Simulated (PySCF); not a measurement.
The same groups moved round the core (benzothiophene methyl+silyl). Isolated molecules, 0 K electronic values unless said otherwise. Strings in code marks are SMILES.

The brightest of the four lowest singlets (TDA) from two functionals at the same geometries (B3LYP-D3(BJ)/def2-SVP), both in PySCF: PBE-D3(BJ)/def2-TZVP and B3LYP-D3(BJ)/def2-TZVP. B3LYP has the VWN-RPA correlation part, as in Gaussian. Excitations are Tamm–Dancoff values on a coarser integration grid. The basis has no diffuse functions, so Rydberg states are missing or too high.

```tsv
species	B3LYP-D3(BJ)/def2-TZVP (eV)
`c1cc2ccsc2c(c1[SiH3])C`	5.51
`s1c2cc(C)cc([SiH3])c2cc1`	5.41
`Cc1cc([SiH3])cc2sccc12`	5.47
`Cc1cc2ccc([SiH3])cc2s1`	5.35
`Cc1cc2sccc2cc1[SiH3]`	5.47
`Cc1ccc([SiH3])c2ccsc12`	5.55
```

Task: What does PBE-D3(BJ)/def2-TZVP give for each?

Result: 
- `c1cc2ccsc2c(c1[SiH3])C`: 5.07
- `s1c2cc(C)cc([SiH3])c2cc1`: 5.05
- `Cc1cc([SiH3])cc2sccc12`: 5.05
- `Cc1cc2ccc([SiH3])cc2s1`: 5.02
- `Cc1cc2sccc2cc1[SiH3]`: 5.13
- `Cc1ccc([SiH3])c2ccsc12`: 4.20
Over these rows, drawn at random from the members with no instability flagged (it was tested for open shells, ions and some series alone), PBE minus B3LYP-D3(BJ): mean -0.54 eV, from -1.35 eV to -0.33 eV.
